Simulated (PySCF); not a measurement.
A series of related molecules.

All values: wB97X-D/def2-SVPD (PySCF) at PBE0-D3(BJ)/def2-SVP geometries, gas phase, one conformer each. Core orbitals are frozen in the response; Δα² is half the sum of the squared differences of the principal polarisabilities. The calculation is non-relativistic, for gallium too.

Question: Rank by mean static polarisability, lowest first.
A. `[CH3][Ga]([CH3])([CH3])<-[PH3]` (Ga(PH3)Me3)
B. `[CH3][Ga]([CH3])([CH3])<-[SH2]` (Ga(H2S)Me3)
C. `[CH3][Ga]([CH3])([CH3])<-[NH3]` (Ga(NH3)Me3)
D. `[CH3][Ga]([CH3])([CH3])<-[OH2]` (Ga(H2O)Me3)

Answer: D (11.21 Å³), C (11.84 Å³), B (13.55 Å³), A (14.54 Å³).

Question: Rank by HOMO energy, highest first.
A. Ga(H2S)Me3 (`[CH3][Ga]([CH3])([CH3])<-[SH2]`)
B. Ga(NH2Me)Me3 (`C[NH2]->[Ga]([CH3])([CH3])[CH3]`)
C. Ga(H2O)Me3 (`[CH3][Ga]([CH3])([CH3])<-[OH2]`)

Answer: B (-8.60 eV), C (-8.82 eV), A (-8.96 eV).

All values together:

```json
{"SMILES": "[CH3][Ga]([CH3])([CH3])<-[NH3]", "change": "parent", "formula": "C3H12GaN", "μ (D)": "4.48", "HOMO (eV)": "-8.61", "LUMO (eV)": "1.21", "α (Å³)": "11.84", "Δα (Å³)": "1.17", "electrons": "68", "α per electron (Å³)": "0.174"}
{"SMILES": "[CH3][Ga]([CH3])([CH3])<-[PH3]", "change": "donor: NH3 to PH3", "formula": "C3H12GaP", "μ (D)": "3.25", "HOMO (eV)": "-8.86", "LUMO (eV)": "1.46", "α (Å³)": "14.54", "Δα (Å³)": "1.09", "electrons": "76", "α per electron (Å³)": "0.191"}
{"SMILES": "C[NH2]->[Ga]([CH3])([CH3])[CH3]", "change": "donor: NH3 to NH2Me", "formula": "C4H14GaN", "μ (D)": "4.45", "HOMO (eV)": "-8.60", "LUMO (eV)": "1.43", "α (Å³)": "13.44", "Δα (Å³)": "1.05", "electrons": "76", "α per electron (Å³)": "0.177"}
{"SMILES": "[CH3][Ga]([CH3])([CH3])<-[SH2]", "change": "donor: NH3 to H2S", "formula": "C3H11GaS", "μ (D)": "2.38", "HOMO (eV)": "-8.96", "LUMO (eV)": "1.12", "α (Å³)": "13.55", "Δα (Å³)": "0.40", "electrons": "76", "α per electron (Å³)": "0.178"}
{"SMILES": "[CH3][Ga]([CH3])([CH3])<-[OH2]", "change": "donor: NH3 to H2O", "formula": "C3H11GaO", "μ (D)": "3.37", "HOMO (eV)": "-8.82", "LUMO (eV)": "1.02", "α (Å³)": "11.21", "Δα (Å³)": "1.77", "electrons": "68", "α per electron (Å³)": "0.165"}
```

Q: Give the shifts from the parent, `[CH3][Ga]([CH3])([CH3])<-[NH3]`.

A: 
| SMILES | change in μ (D) | change in HOMO (eV) | change in LUMO (eV) | change in mean α (Å³) |
| --- | --- | --- | --- | --- |
| [CH3][Ga]([CH3])([CH3])<-[PH3] | -1.23 | -0.25 | +0.25 | +2.70 |
| C[NH2]->[Ga]([CH3])([CH3])[CH3] | -0.03 | +0.01 | +0.22 | +1.60 |
| [CH3][Ga]([CH3])([CH3])<-[SH2] | -2.10 | -0.35 | -0.09 | +1.71 |
| [CH3][Ga]([CH3])([CH3])<-[OH2] | -1.11 | -0.21 | -0.19 | -0.63 |

Timing: 5 timed runs behind this (TDDFT wB97X-D/def2-SVPD; inputs of 16 to 20 atoms) took 34 to 87 s of wall time each (median 51 s), on one thread of various AMD EPYC, Arm Neoverse and Intel Xeon processors. The hosts were shared, so the times are rough.
